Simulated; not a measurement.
Values are calculated unless marked as measured or tabulated.
Ionisation of Md46+, [Kr] 4d10 4f9, to Md47+, [Kr] 4d10 4f8, under several functionals. Scalar-relativistic Kohn-Sham, spin-unpolarised, spherical densities, point nucleus; a radial shooting solver on a logarithmic mesh with Libxc functionals.

| functional | E(Md46+) (hartree) | Exc (hartree) | IE (eV) | -e(HOMO) (eV) | <r> HOMO (bohr) | IE error (eV) |
|---|---|---|---|---|---|---|
| HCTH/407 | -34378.5317 | -494.4987 | 2406.7 | 2367.0 | 0.2731 | +116.7 |
| BLYP | -34367.3011 | -482.7976 | 2398.2 | 2358.5 | 0.2737 | +108.2 |
| exchange-only LDA | -34340.4973 | -456.2544 | 2395.7 | 2356.0 | 0.2737 | +105.7 |
| LDA (Slater exchange, Perdew-Wang correlation) | -34347.5943 | -463.3697 | 2398.8 | 2359.1 | 0.2736 | +108.8 |
| LDA (Slater exchange, VWN5 correlation) | -34347.6171 | -463.3925 | 2398.9 | 2359.2 | 0.2736 | +108.9 |
| LDA (Slater exchange, Perdew-Zunger correlation) | -34347.6193 | -463.3951 | 2398.9 | 2359.2 | 0.2736 | +108.9 |
| exchange-only PBE | -34361.8987 | -477.4182 | 2396.3 | 2356.6 | 0.2737 | +106.3 |

NIST Atomic Spectra Database: 2290 eV (theoretical). Closest: exchange-only LDA. The Delta-SCF values span 11.01 eV, the total energies 38.03 hartree. The highest occupied level is 4f. Spin polarisation and multiplet splitting are left out, so open shells lie too high by an amount that depends on their filling. Spin-orbit splitting is averaged out at the scalar-relativistic level.

Beside tabulated values, note that spin-unpolarised runs miss the spin-polarisation part of the exchange energy of open shells, and scalar-relativistic runs lack spin-orbit coupling.

Run times: 14 timed runs behind this took 0.13 to 0.14 s of wall time each (median 0.13 s), on one thread (processor not recorded).
